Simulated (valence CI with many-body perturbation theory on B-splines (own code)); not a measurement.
**Rn⁷⁹⁺: E2, E3, M1 decay**

Calculated by relativistic CI+MBPT: five valence electrons over a frozen Dirac-Fock core [He], a basis of 9 s, 9 p, 8 d, 6 f, 3 g, 1 h functions for each j, with the one-electron correlation potential Σ1, the two-electron term Σ2, the three-electron term Σ3, Breit, model QED; selected CI, second order for the rest (own B-spline code, finite nucleus).

No measured spectrum was set against this ion. As an estimate, large intervals hold to a few tenths of a per cent, small ones and those within an open d or f shell to about a per cent. Among the levels kept, up to 1200 cm⁻¹ of a level comes from second order outside the variational space, and about a tenth of that is noise between levels of different J, which matters for small intervals.

Lines 51 to 66 of 66 in falling wavelength, among levels below 1210.1 Ry, chosen from the decays that carry over 1 % of a level's rate. Wavelengths and rates use the calculated energies. Electric multipoles are in the length gauge, E1 and E2 with the static RPA response of the core. S is in atomic units (e²a₀⁴ for E2 and M2, e²a₀⁶ for E3), for M1 in squared Bohr magnetons. Weak lines are less certain than strong ones. Lines between different terms over intervals too small for the method are left out, as are lines whose strength nearly cancels. The highest levels of a list are the least certain.

Levels are named by their leading jj configuration (3d3/2^4 stands for four electrons in 3d with j = 3/2), which in mixed levels can hold well under half, so a name can repeat and another be missing. Letters in brackets count levels of one name in rising energy.

| λ vac (nm) | Upper | Lower | Type | A (s⁻¹) | S (a.u.) |
| --- | --- | --- | --- | --- | --- |
| 0.07899 | (2s^2 2p1/2 2p3/2 3p3/2) J=5/2 [a] | (2s^2 2p1/2^2 2p3/2) J=3/2 | E2 | 7.86e+11 | 1.30e-06 |
| 0.07899 | (2s^2 2p1/2 2p3/2 3p3/2) J=5/2 [a] | (2s^2 2p1/2^2 2p3/2) J=3/2 | M1 | 1.31e+11 | 1.44e-02 |
| 0.07896 | (2s^2 2p1/2 2p3/2 3p3/2) J=1/2 [a] | (2s^2 2p1/2^2 2p3/2) J=3/2 | E2 | 1.68e+12 | 9.21e-07 |
| 0.07894 | (2s^2 2p1/2 2p3/2 3p3/2) J=3/2 [a] | (2s^2 2p1/2^2 2p3/2) J=3/2 | E2 | 3.24e+12 | 3.55e-06 |
| 0.07891 | (2s^2 2p1/2 2p3/2 3p3/2) J=7/2 | (2s^2 2p1/2^2 2p3/2) J=3/2 | E2 | 3.56e+12 | 7.79e-06 |
| 0.07877 | (2s^2 2p1/2 2p3/2 3p3/2) J=3/2 [b] | (2s^2 2p1/2^2 2p3/2) J=3/2 | E2 | 2.38e+11 | 2.57e-07 |
| 0.07877 | (2s^2 2p1/2 2p3/2 3p3/2) J=3/2 [b] | (2s^2 2p1/2^2 2p3/2) J=3/2 | M1 | 1.49e+11 | 1.08e-02 |
| 0.07873 | (2s^2 2p1/2 2p3/2 3p3/2) J=5/2 [b] | (2s^2 2p1/2^2 2p3/2) J=3/2 | E2 | 2.77e+12 | 4.48e-06 |
| 0.07858 | (2s^2 2p1/2 2p3/2 3p3/2) J=1/2 [b] | (2s^2 2p1/2^2 2p3/2) J=3/2 | E2 | 1.76e+12 | 9.41e-07 |
| 0.07731 | (2s^2 2p1/2 2p3/2 3d5/2) J=9/2 | (2s^2 2p1/2^2 2p3/2) J=3/2 | E3 | 4.65e+10 | 2.44e-07 |
| 0.07646 | (2s 2p1/2^2 2p3/2 3d3/2) J=5/2 [a] | (2s^2 2p1/2^2 2p3/2) J=3/2 | E2 | 1.06e+13 | 1.48e-05 |
| 0.07641 | (2s 2p1/2^2 2p3/2 3d3/2) J=7/2 | (2s^2 2p1/2^2 2p3/2) J=3/2 | E2 | 1.75e+13 | 3.26e-05 |
| 0.07594 | (2s 2p1/2^2 2p3/2 3d3/2) J=3/2 [b] | (2s^2 2p1/2^2 2p3/2) J=3/2 | E2 | 1.12e+13 | 1.01e-05 |
| 0.07592 | (2s 2p1/2^2 2p3/2 3d3/2) J=5/2 [b] | (2s^2 2p1/2^2 2p3/2) J=3/2 | E2 | 1.11e+13 | 1.50e-05 |
| 0.07587 | (2s 2p1/2^2 2p3/2 3d3/2) J=1/2 [b] | (2s^2 2p1/2^2 2p3/2) J=3/2 | E2 | 1.78e+13 | 7.99e-06 |
| 0.07533 | (2s 2p1/2^2 2p3/2 3d5/2) J=3/2 | (2s^2 2p1/2^2 2p3/2) J=3/2 | E2 | 3.71e+13 | 3.21e-05 |

Run time: the run behind this took 2.5 min (wall time) on one thread of Arm Neoverse V2. The host was shared, so the time is rough.
